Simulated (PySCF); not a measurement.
Isomers of C7H9P, mass 124.044 u with the commonest isotopes. Computed with B3LYP/def2-SVPD in PySCF (dipole) on a GFN2-xTB geometry, gas phase. One conformer each, none proved a minimum here; rigid rotors.

Question: Order these by out-of-plane moment Σ m c² = (Ia + Ib − Ic)/2, largest first.
A. `[cH:1]1[cH:2][cH:3][p:4]([CH:5]2[CH2:6][CH2:7]2)[cH:8]1` with C3–P4–C5–C6 169°
B. `Cc1cccpc1C`
C. `[CH2:1]=[CH:2][c:3]1[cH:4][cH:5][c:6]([CH3:7])[pH:8]1` with C1–C2–C3–C4 -176°
D. `[CH2:1]=[CH:2][c:3]1[cH:4][cH:5][p:6]([CH3:7])[cH:8]1` with C1–C2–C3–C4 -5°

Answer: A (33.17 u·Å²), D (28.93 u·Å²), C (3.51 u·Å²), B (3.12 u·Å²).

Question: Order these by rotational constant A, largest first.
A. `[CH2:1]=[CH:2][c:3]1[cH:4][cH:5][p:6]([CH3:7])[cH:8]1` with C1–C2–C3–C4 -5°
B. `[CH2:1]=[CH:2][CH:3]=[C:4]=[P:5][CH:6]1[CH2:7][CH2:8]1` with C1–C2–C3–C4 -177°, C4–P5–C6–C7 36°
C. `[CH2:1]=[CH:2][c:3]1[cH:4][cH:5][c:6]([CH3:7])[pH:8]1` with C1–C2–C3–C4 -176°
D. `Cc1cccpc1C`
E. `[cH:1]1[cH:2][cH:3][p:4]([CH:5]2[CH2:6][CH2:7]2)[cH:8]1` with C3–P4–C5–C6 169°

Answer: A (4489 MHz), E (4278 MHz), C (4128 MHz), B (3159 MHz), D (2471 MHz).

Question: Order these by radius of gyration √(Σ m r²/M), smallest first.
A. `[CH2:1]=[CH:2][CH:3]=[C:4]=[P:5][CH:6]1[CH2:7][CH2:8]1` with C1–C2–C3–C4 -177°, C4–P5–C6–C7 36°
B. `[CH2:1]=[CH:2][c:3]1[cH:4][cH:5][p:6]([CH3:7])[cH:8]1` with C1–C2–C3–C4 -5°
C. `[cH:1]1[cH:2][cH:3][p:4]([CH:5]2[CH2:6][CH2:7]2)[cH:8]1` with C3–P4–C5–C6 169°
D. `[CH2:1]=[CH:2][c:3]1[cH:4][cH:5][c:6]([CH3:7])[pH:8]1` with C1–C2–C3–C4 -176°
E. `CC1=CC=CP=C1C`

Answer: E (1.951 Å), C (2.015 Å), D (2.090 Å), B (2.130 Å), A (2.337 Å).

```
          SMILES  point group  Ia (u·Å²)  Ib (u·Å²)  Ic (u·Å²)      κ  μa (D)  μb (D)  μc (D)
C=Cc1ccc(C)[pH]1            –     122.41     422.88     538.27  -0.84    0.80    0.58    0.48
  c1ccp(C2CC2)c1           Cs     118.13     418.86     470.65  -0.92    0.37    0.00    1.11
      Cc1cccpc1C           Cs     204.52     270.98     469.26   0.13    1.38    1.22    0.00
   C=CC=C=PC1CC1           C1     159.98     550.67     643.86  -0.89    0.02    1.45    0.09
   C=Cc1ccp(C)c1           C1     112.59     479.32     534.06  -0.94    0.12    0.11    1.06
```

Cost: 5 timed runs behind this (TDDFT B3LYP/def2-SVPD; inputs of 17 atoms) took 29 to 74 s of wall time each (median 44 s), on one thread of various AMD EPYC and Arm Neoverse processors. The hosts were shared with other jobs, which can slow a run.
